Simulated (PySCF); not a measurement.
Several orderings of computed values.

Each SMILES stands for a single optimised conformer of the isolated species (atoms past krypton carry core potentials, spin–orbit coupling is left out); the electronic structure was computed with PySCF and density fitting.

Dipoles, sizes and rotational constants follow the conformer. The torsions of the flexible species, by atom-mapped SMILES:
- `[CH2:1]=[CH:2][N:3]1[SiH2:4][NH:5][SiH2:6]1`: C1–C2–N3–Si4 180°
- `[N:1]#[C:2][CH2:3][SiH2:4][SiH2:5][NH2:6]`: C2–C3–Si4–Si5 -59°, C3–Si4–Si5–N6 5°, H–N6–Si5–Si4 58°, H–N6–Si5–Si4 -162°
- `[CH3:1][S:2][BH:3][O:4][CH:5]([CH3:6])[CH3:7]`: C1–S2–B3–O4 -178°, S2–B3–O4–C5 -1°, B3–O4–C5–C6 -87°
- `[CH3:1][C@H:2]([F:3])[C:4]([CH3:5])([CH3:6])[C:7](=[O:8])[Cl:9]`: C1–C2–C4–C5 53°, C2–C4–C7–O8 -10°
- `[CH:1]#[C:2][SiH2:3][NH:4][SiH2:5][NH2:6]`: C2–Si3–N4–Si5 70°, Si3–N4–Si5–N6 -18°, H–N6–Si5–N4 -61°, H–N6–Si5–N4 137°

Question: Rank by lowest singlet excitation, lowest first (TDDFT CAM-B3LYP/def2-SVPD at PBE0-D3(BJ)/def2-SVP geometries).
A. `N#CC[SiH2][SiH2]N`
B. `CSBOC(C)C`
C. `C[C@H](F)C(C)(C)C(=O)Cl`
D. `C=CN1[SiH2]N[SiH2]1`
E. `C[S](C)->[Zr]([F])([F])([F])([F])<-[S](C)C`

Answer: D (4.83 eV), C (5.10 eV), A (5.84 eV), E (6.00 eV), B (6.24 eV).

Question: Rank by vertical ionisation energy, highest first (ΔSCF CAM-B3LYP/def2-SVPD at PBE0-D3(BJ)/def2-SVP geometries).
A. `CSBOC(C)C`
B. `C[C@H](F)C(C)(C)C(=O)Cl`
C. `N#CC[SiH2][SiH2]N`
D. `N1([SiH2]N[SiH2]1)C=C`
E. `C#C[SiH2]N[SiH2]N`

Answer: B (10.77 eV), C (9.65 eV), E (9.42 eV), A (9.25 eV), D (8.01 eV).

Question: By how much do the two ends of that ranking differ?

Answer: By 2.76 eV, between `C[C@H](F)C(C)(C)C(=O)Cl` and `C=CN1[SiH2]N[SiH2]1`.

Question: Rank by HOMO energy, lowest first (CAM-B3LYP/def2-SVPD at PBE0-D3(BJ)/def2-SVP geometries).
A. `C[C@H](F)C(C)(C)C(=O)Cl`
B. `C=CN1[SiH2]N[SiH2]1`
C. `C#C[SiH2]N[SiH2]N`
D. `CSBOC(C)C`
E. `N#CC[SiH2][SiH2]N`

Answer: A (-10.00 eV), E (-8.87 eV), C (-8.72 eV), D (-8.43 eV), B (-7.36 eV).

Question: Rank by dipole moment, highest first (CAM-B3LYP/def2-SVPD at PBE0-D3(BJ)/def2-SVP geometries).
A. `C(OBSC)(C)C`
B. `C#C[SiH2]N[SiH2]N`
C. `C[C@H](F)C(C)(C)C(=O)Cl`
D. `[SiH2]1N(C=C)[SiH2]N1`
E. `N#CC[SiH2][SiH2]N`

Answer: E (2.83 D), D (1.73 D), C (1.37 D), B (1.11 D), A (0.68 D).

Question: Rank by electronic spatial extent ⟨r²⟩ about the centre of nuclear charge, lowest first (CAM-B3LYP/def2-SVPD at PBE0-D3(BJ)/def2-SVP geometries).
A. `C[C@H](F)C(C)(C)C(=O)Cl`
B. `C#C[SiH2]N[SiH2]N`
C. `N#CC[SiH2][SiH2]N`
D. `C=CN1[SiH2]N[SiH2]1`
E. `CSBOC(C)C`

Answer: D (912 bohr²), C (1020 bohr²), B (1041 bohr²), E (1315 bohr²), A (1464 bohr²).

Question: By how much do the two ends of that ranking differ?

Answer: By 552 bohr², between `C[C@H](F)C(C)(C)C(=O)Cl` and `C=CN1[SiH2]N[SiH2]1`.

Question: Rank by lowest triplet excitation (Tamm–Dancoff), lowest first (TDA CAM-B3LYP/def2-SVPD at PBE0-D3(BJ)/def2-SVP geometries).
A. `C[S](C)->[Zr]([F])([F])([F])([F])<-[S](C)C`
B. `C#C[SiH2]N[SiH2]N`
C. `C[C@H](F)C(C)(C)C(=O)Cl`
D. `C=CN1[SiH2]N[SiH2]1`

Answer: D (3.97 eV), C (4.59 eV), B (4.92 eV), A (5.77 eV).

Question: Give the two extremes of that set in kJ/mol.

Answer: `C=CN1[SiH2]N[SiH2]1`: 383 kJ/mol; `C[S](C)->[Zr]([F])([F])([F])([F])<-[S](C)C`: 557 kJ/mol.

Timing: 6 timed runs behind this (TDDFT CAM-B3LYP/def2-SVPD; inputs of 14 to 23 atoms) took 65 s to 21 min of wall time each (median 2.4 min), on 1 to 2 threads of various Arm Neoverse and Intel Xeon processors. The hosts were shared with other jobs.
